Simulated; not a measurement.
Calculation: B3LYP-D3(BJ)/def2-SVP. Gas-phase values, no solvent. B3LYP has the VWN-RPA correlation part, as in Gaussian.

Reference species: adamantane-like cage (HSi)3(isopropylSi)O6 (neutral, multiplicity 1).

The LUMO is 0.85 eV and the HOMO–LUMO gap is 9.29 eV. The dipole moment comes out as 1.22 D.

After one change: the LUMO rises by 0.06 eV; the HOMO–LUMO gap rises by 0.43 eV; the dipole moment is nearly the same.

Q: What was changed between the two runs? The new species is one of these.
A. adamantane-like cage (HSi)3(tert-butylSi)O6
B. adamantane-like cage (HSi)3(2,2,2-trifluoroethylSi)O6
C. adamantane-like cage (HSi)3(methylSi)O6
D. adamantane-like cage (HSi)3(trifluoromethylSi)O6

A: C, adamantane-like cage (HSi)3(methylSi)O6
